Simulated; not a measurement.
`OC(F)[SiH3]`. The species carries charge 0 and has multiplicity 1.

```tsv
atom	x (Å)	y (Å)	z (Å)
O1	-1.0810	-0.9901	-0.7111
C2	-0.2584	0.1137	-0.6655
F3	0.7200	0.0221	-1.6594
Si4	0.6041	0.1741	1.0405
H5	-1.6291	-0.9524	-1.5021
H6	-0.8059	1.0393	-0.8921
H7	1.3210	-1.1042	1.2609
H8	1.5553	1.3134	1.0396
H9	-0.4259	0.3840	2.0892
```

**Question.** List the harmonic frequencies (cm⁻¹, unscaled) at PBE0-D4/def2-TZVP. (Estimate.)

**Answer.** Computed: 122, 211, 290, 377, 506, 596, 631, 747, 904, 933, 941, 1005, 1150, 1208, 1348, 1426, 2236, 2246, 2259, 3009, 3819.

**Question.** Is this a minimum?

**Answer.** Yes, all 21 modes are real.

**Question.** Give the ideal-gas thermochemistry at 298.15 K and 1 bar (rigid rotor, harmonic oscillator; point group C1, symmetry number 1).

**Answer.** Zero-point energy 155.3 kJ/mol; H(298) − E = 172.7 kJ/mol; entropy 311.6 J/(mol·K), of which translation 163.5, rotation 106.3, vibration 41.7; G(298) − E = 79.8 kJ/mol.

Wall times of runs on this molecule (9 atoms): PBE0-D4/def2-TZVP relaxation, 28 s; PBE0-D4/def2-TZVP vibrational analysis, 2.2 min. They ran on 2 threads of Arm Neoverse V1. The hosts were shared, and the program was a development build.
